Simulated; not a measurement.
Total energies of `c1ccc(-c2ccc(-c3cccnc3)nc2)nc1` from the program at PBE-D4/def2-TZVP, gas phase (1 Eh = 27.2114 eV = 2625.5 kJ/mol). The reference geometry is relaxed at PBE-D4/def2-SVP.

```csv
atom,x (Å),y (Å),z (Å)
C1,-0.9766,-5.2652,1.3750
C2,-1.6118,-4.8150,0.2090
C3,-1.4142,-3.4936,-0.2063
C4,-0.5792,-2.6464,0.5596
C5,-0.3222,-1.2338,0.1839
C6,-0.8734,-0.6113,-0.9545
C7,-0.5773,0.7243,-1.2309
C8,0.2777,1.4399,-0.3617
C9,0.6417,2.8620,-0.5842
C10,1.5031,3.5165,0.3228
C11,1.8399,4.8546,0.1041
C12,1.3033,5.5079,-1.0187
N13,0.4829,4.9073,-1.8955
C14,0.1660,3.6249,-1.6764
N15,0.8096,0.8467,0.7313
C16,0.5217,-0.4288,0.9883
N17,0.0293,-3.0896,1.6829
C18,-0.1650,-4.3531,2.0711
H19,-1.1036,-6.2959,1.7378
H20,-2.2577,-5.4884,-0.3754
H21,-1.9070,-3.1288,-1.1184
H22,-1.5395,-1.1619,-1.6352
H23,-1.0108,1.2032,-2.1195
H24,1.8850,2.9435,1.1804
H25,2.5108,5.3892,0.7939
H26,1.5512,6.5653,-1.2237
H27,-0.5106,3.1722,-2.4231
H28,0.9721,-0.8815,1.8871
H29,0.3544,-4.6641,2.9960
```

```
                state   geometry  energy (Eh)
     charge 0 singlet  reference   -741.85551
     charge 1 doublet  reference   -741.57148
    charge -1 doublet  reference   -741.89343
free C atom (triplet)          –    -37.79597
free N atom (quartet)          –    -54.53214
free H atom (doublet)          –     -0.49962
```

Single mean-field runs in def2-TZVP are fitted with def2-universal-jkfit.

Q: Work out the vertical ionisation energy to the doublet.

A: E(charge 1 doublet) − E(charge 0 singlet) = -741.57148 − (-741.85551) = 0.28403 Eh = 7.73 eV. For comparison, −ε of the highest occupied level is 5.78 eV at this level, 1.95 eV less.

Q: Work out the vertical electron affinity, to the doublet.

A: E(charge 0 singlet) − E(charge -1 doublet) = -741.85551 − (-741.89343) = 0.03792 Eh = 1.03 eV. The basis lacks diffuse functions, which makes affinities too small.

Q: Give the fundamental gap IE − EA, the Mulliken electronegativity (IE + EA)/2 and the hardness (IE − EA)/2.

A: From the values in Eh: IE − EA = 0.28403 − 0.03792 = 0.24611 Eh = 6.70 eV; (IE + EA)/2 = 4.38 eV; (IE − EA)/2 = 3.35 eV. The HOMO–LUMO gap of the same run is 2.93 eV, 3.77 eV smaller than the fundamental gap.

Q: What is the binding energy per atom against free atoms?

A: Atoms: 15 × (-37.79597) + 3 × (-54.53214) + 11 × (-0.49962) = -736.03179 Eh. Binding: -736.03179 − (-741.85551) = 5.82372 Eh = 158.47 eV, or 5.46 eV for each of 29 atoms (no zero-point energy, no counterpoise term).

At PBE-D4/def2-TZVP the gap within one spin of the charge 1 doublet nearly closes, so an electron or hole may be smeared out by delocalisation error. At PBE-D4/def2-TZVP the highest occupied level of the charge -1 doublet lies above zero (up to 0.87 eV). By energy differences its removal costs 1.03 eV (vertical, to the charge 0 singlet, at PBE-D4/def2-TZVP); self-interaction error and the lack of diffuse functions both raise the level.

Run times: 3 timed runs behind this (PBE-D4/def2-TZVP single point; inputs of 29 atoms) took 8 to 17 s of wall time each, on one NVIDIA H100 GPU, with 2 threads of AMD EPYC 7R13. Launch command: `dft run in.yaml --threads 2 --pin off --events-out ev --progress --plain --max-ram 32768MiB --backend cuda --devices 0, --max-vram 18GiB`. The hosts and some GPUs were shared with other jobs. The program was a development build.
